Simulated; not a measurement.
`C=N[SiH2]Cl` → `C=N` + `[SiH]Cl` at 400 K and 1 bar (silylene formation by 1,1-elimination).

Computed with an electronic-structure code on PBE0-D4/def2-TZVP structures; ΔE is electronic, products minus reactants. CBS: MP2 limit from def2 TZ/QZ plus the TZ coupled-cluster correction, frozen cores. This one scheme is used for every species. Each species was taken in one conformer, which may not be the lowest.

| species | CCSD(T)/CBS energy (Eh) | H − E (kJ/mol) | S (J/(mol·K)) |
| --- | --- | --- | --- |
| `C=N[SiH2]Cl` | -844.05696 | 156.8 | 339.3 |
| `C=N` | -94.52360 | 119.4 | 238.9 |
| `[SiH]Cl` | -749.43948 | 35.1 | 263.9 |

H − E and S are ideal-gas, rigid-rotor, harmonic terms from PBE0-D4/def2-TZVP, for one conformer and one mirror image of each species. 1 Eh = 2625.50 kJ/mol, R = 8.31446 J/(mol·K).

Question: By hand: ΔE, ΔH, ΔS and ΔG.

Answer: ΔE = (-94.52360) + (-749.43948) − (-844.05696) = 0.09388 Eh = 246.5 kJ/mol. Δ(H − E) = 119.4 + 35.1 − 156.8 = -2.3, so ΔH = 244.2 kJ/mol. ΔS = 238.9 + 263.9 − 339.3 = 163.5 J/(mol·K). ΔG = 244.2 − 400 × (163.5)/1000 = 178.8 kJ/mol.

Question: By hand: the equilibrium constant, and the temperature at which ΔG would vanish if ΔH and ΔS stayed fixed.

Answer: log₁₀ K = −ΔG/(RT ln 10) = -23.3. ΔG = 0 at ΔH/ΔS = 1494 K.

The number of gas molecules changes by +1, which sets the sign of ΔS. A doubt of 5 kJ/mol in ΔE shifts log₁₀ K by 0.7 here. Other conformers and mirror images would add mixing entropy, several J/(mol·K) or more a flexible species. These are equilibria of isolated gas molecules and say nothing of rates. Largest T1 diagnostic: 0.013 (customary marks: 0.02 for closed shells, 0.045 for open ones).

Wall times of runs on species here (3 to 8 atoms): PBE0-D4/def2-TZVP relaxation (3 runs), 5.5 to 37 s each; PBE0-D4/def2-TZVP vibrational analysis (3 runs), 11 s to 2 min each. They ran on 2 threads of Arm Neoverse V1 (where recorded). Some hosts were shared, so the times are rough. The program was a development build.
